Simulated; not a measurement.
Results of a calculation; reference values are marked as such.
Fm IX, 92 electrons, occupied as [Rn] 5f6. Level of theory: scalar-relativistic Kohn-Sham, BLYP, spin-polarised, spherical densities, finite nucleus; open shells are filled with parallel spins first (spin-orbit coupling, left out, can overturn this in heavy ions); Fermi nuclear charge, rms radius 5.89 fm (estimated from 0.836 A^(1/3) + 0.57 fm) (a radial shooting solver on a logarithmic mesh with Libxc functionals).

Unscreened Slater integrals over Kohn-Sham orbitals (hartree). They are taken over the spin-up orbitals. Empty in this configuration: 6d.

F0(5f,5f): 0.98358
F2(5f,5f): 0.50529
F4(5f,5f): 0.33681
F6(5f,5f): 0.25001
F0(5f,6p): 0.75749
F2(5f,6p): 0.32961
G2(5f,6p): 0.17700
G4(5f,6p): 0.13983
F0(5f,6s): 0.85098
G3(5f,6s): 0.24032
F0(5f,5d): 1.0863
F2(5f,5d): 0.54657
F4(5f,5d): 0.36272
G1(5f,5d): 0.67059
G3(5f,5d): 0.42031
G5(5f,5d): 0.30243
F0(5f,6d): 0.63792
F2(5f,6d): 0.23002
F4(5f,6d): 0.12483
G1(5f,6d): 0.091738
G3(5f,6d): 0.082790
G5(5f,6d): 0.067149
F0(6p,6p): 0.66196
F2(6p,6p): 0.36560
F0(6p,6s): 0.71043
G1(6p,6s): 0.44568
F0(6p,5d): 0.79454
F2(6p,5d): 0.28462
G1(6p,5d): 0.081305
G3(6p,5d): 0.080413
F0(6p,6d): 0.58298
F2(6p,6d): 0.30351
G1(6p,6d): 0.34851
G3(6p,6d): 0.22372
F0(6s,6s): 0.77876
F0(6s,5d): 0.90612
G2(6s,5d): 0.15880
F0(6s,6d): 0.61062
G2(6s,6d): 0.19231
F0(5d,5d): 1.2334
F2(5d,5d): 0.65413
F4(5d,5d): 0.44803
F0(5d,6d): 0.66043
F2(5d,6d): 0.18896
F4(5d,6d): 0.090116
G0(5d,6d): 0.036510
G2(5d,6d): 0.048606
G4(5d,6d): 0.042589
F0(6d,6d): 0.53218
F2(6d,6d): 0.29228
F4(6d,6d): 0.20151

Derived for the open shells (J is the average intra-shell exchange parameter used in DFT+U). 5f: F4/F2 = 0.667, F6/F2 = 0.495, J = (286 F2 + 195 F4 + 250 F6)/6435 = 0.04238 hartree.

Time and hardware: the calculation behind this took 0.36 s of wall time on one thread (processor not recorded).
